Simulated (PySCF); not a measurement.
BaCl2, triplet, at a GFN2-xTB geometry (such geometries of metal compounds can be far from the true shape) (a higher spin typed on purpose: for a closed-shell molecule this is an excited state) (core potentials on Ba).

The PySCF input:
```python
from pyscf import gto, scf, dft, solvent

mol = gto.Mole()
mol.atom = '''
    Ba    0.58760584   -0.45595099    0.57039817
    Cl   -0.00410212    0.94932853   -1.77371937
    Cl   -1.93154064    0.55262766   -0.10523930
'''
mol.basis = 'def2-svp'
mol.ecp = {'Ba': 'def2-svp'}
mol.spin = 2
mol.verbose = 3
mol.build()

mf = dft.UKS(mol)
mf.xc = 'b3lyp'
mf = mf.PCM()
mf.with_solvent.method = 'IEF-PCM'
mf.with_solvent.eps = 46.826
mf.with_solvent.vdw_scale = 1.1
mf.kernel()
```

What does this run give for the number of basis functions, nuclear repulsion energy, total energy, HOMO energy?


- number of basis functions = 59
- nuclear repulsion energy = 123.6170 Eh
- total energy = -945.6693 Eh
- HOMO energy = -2.58 eV

These values belong to the state on which the SCF converged, which isn't shown to be the lowest.
